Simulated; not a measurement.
Values are calculated unless marked as measured or tabulated.
A nucleus of charge 100.7 with 100 electrons, configuration [Rn] 5f13 7s1. Level of theory: Dirac Kohn-Sham, LDA (Slater exchange, Perdew-Wang correlation), spin-unpolarised, spherical densities, point nucleus; open shells fill j = l - 1/2 first (a radial shooting solver on a logarithmic mesh with Libxc functionals).

Normalised radial functions P(r) = r R(r) (large component), r in bohr:

```
   r/bohr * 5d5/2, o 6s1/2, + 5f5/2 (the largest magnitude, 1.35, reaches the edge; | marks zero, & curves that meet)
 0.002457                             &  o
 0.002884                             &  o
 0.003384                             &  o
 0.003971                             &  o
  0.00466                             &  o
 0.005469                             &  o
 0.006418                             &  o
 0.007532                             & o
 0.008839                             & o
  0.01037                             &o
  0.01217                             &
  0.01428                            o+*
  0.01676                           o +*
  0.01967                          o  +*
   0.0229                         o   + *
  0.02687                         o   +  *
  0.03154                         o   +   *
  0.03701                         o   +    *
  0.04343                          o  |+     *
  0.05096                            o|+      *
  0.05981                             |o+       *
  0.07018                             | + o      *
  0.08236                             |   + o    *
  0.09665                             |    +o   *
   0.1134                             |    o &
   0.1331                             |o*     +
   0.1562                         *o  |         +
   0.1833                   *  o      |          +
   0.2151               *     o       |          +
   0.2524              *       o      |        +
   0.2939                 *         o |     +
   0.3449                        *    | +  o
   0.4047                         +   |    *    o
   0.4749                   +         |           o  *
   0.5573              +              |       o              *
    0.654          +                  o                          *
   0.7675        +          o         |                         *
   0.9007         +  o                |                    *
    1.057        o  +                 |              *
     1.24        o    +               |         *
    1.456           o    +            |    *
    1.708                o  +         |  *
    2.004                     o+      |*
    2.352                        +o   *
     2.76                          +o *
    3.239                           +o*
    3.771                            +&
    4.425                            +&
    5.193                             &
    6.094                             &
    7.152                             &
    8.393                             &
    9.849                             &
    11.56                             &
```

5d5/2: eigenvalue -136.10 eV, 2 radial nodes at r = 0.141, 0.375 bohr, <r> = 0.747 bohr, 90 % of the charge inside 1.09 bohr. 6s1/2: eigenvalue -64.574 eV, 5 radial nodes at r = 0.0129, 0.0545, 0.141, 0.307, 0.654 bohr, <r> = 1.24 bohr, 90 % of the charge inside 1.77 bohr. 5f5/2: eigenvalue -9.536 eV, 1 radial node at r = 0.362 bohr, <r> = 1.09 bohr, 90 % of the charge inside 1.77 bohr.

Time and hardware: the run behind this needed 0.19 s of wall time on one thread (processor not recorded).
